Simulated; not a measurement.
Reactions of `BO[C](=O)[GeH3]`.

Gas-phase electronic energies from the program, PBE0-D4/def2-TZVP geometries. CCSD(T)/CBS is the MP2 limit (def2-TZVPP, def2-QZVPP) plus CCSD(T) − MP2 in def2-TZVPP, frozen cores. This one scheme is used for every species, atoms too. Functionals use def2-TZVPP. No spin–orbit coupling; open shells (•) take unrestricted orbitals. Spin–orbit coupling would lower the free atoms: a little for B, C, O; clearly for Ge. For Ge, Se outer-core shells are correlated without core-valence functions, so the limit isn't a true one: a few kJ/mol of doubt a bond, and 10 to 20 or more in all where bonds break to atoms. Scalar relativity is left out up to krypton. One conformer a species, not always the lowest.

| reaction | PBE0-D4 (kJ/mol) | r2SCAN-D4 (kJ/mol) | CCSD(T)/CBS(def2) (kJ/mol) |
| --- | --- | --- | --- |
| `BO[C](=O)[GeH3]` + `N=CO` → `BOC=N` + `O=[C](O)[GeH3]` | -5 | -4 | -4 |
| `BO[C](=O)[GeH3]` + `OC[SiH](F)F` → `BOC[SiH](F)F` + `O=[C](O)[GeH3]` | -46 | -46 | -42 |
| `BO[C](=O)[GeH3]` + `C=C[SiH2]N` → `BN[SiH2]C=C` + `O=[C](O)[GeH3]` | -41 | -38 | -34 |
| `BO[C](=O)[GeH3]` + CH₄ → `BOC(C)=O` + GeH₄ | -8 | -5 | -3 |
| `BO[C](=O)[GeH3]` + H₂Se → `B[SeH]` + `O=[C](O)[GeH3]` | 6 | 8 | 13 |
| `BO[C](=O)[GeH3]` + H₂ → `O=[CH][GeH3]` + `BO` | -12 | -4 | -14 |
| `BO[C](=O)[GeH3]` → B• + C• + Ge• + 5 H• + 2 O• | 3650 | 3685 | 3657 |
| `BO[C](=O)[GeH3]` + H₂O → `O=[C](O)[GeH3]` + `BO` | -41 | -42 | -31 |
| `BO[C](=O)[GeH3]` + `F[C@H]1[SiH2][C@@H]1F` → `B[SiH]1[C@@H](F)[C@@H]1F` + `O=[C](O)[GeH3]` | 92 | 92 | 107 |
| `BO[C](=O)[GeH3]` + `[CH3][AlH][OH]` → `B[O][AlH][CH3]` + `O=[C](O)[GeH3]` | -40 | -40 | -33 |

Largest T1 diagnostic: 0.016, for `B[SiH]1[C@@H](F)[C@@H]1F`.

Wall times of runs on species here (2 to 13 atoms): PBE0-D4/def2-TZVPP single point (21 runs), 0.05 to 6.5 s each; PBE0-D4/def2-TZVP relaxation (21 runs), 0.15 s to 2.2 min each; MP2/def2-QZVPP single point (13 runs), 11 to 51 s each; PBE0-D4/def2-TZVP vibrational analysis (18 runs), 0.15 s to 5.3 min each. They ran on 2 to 4 threads of various AMD EPYC, Arm Neoverse and Intel Xeon processors (where recorded). Some hosts were shared, so the times are rough. The program was a development build.
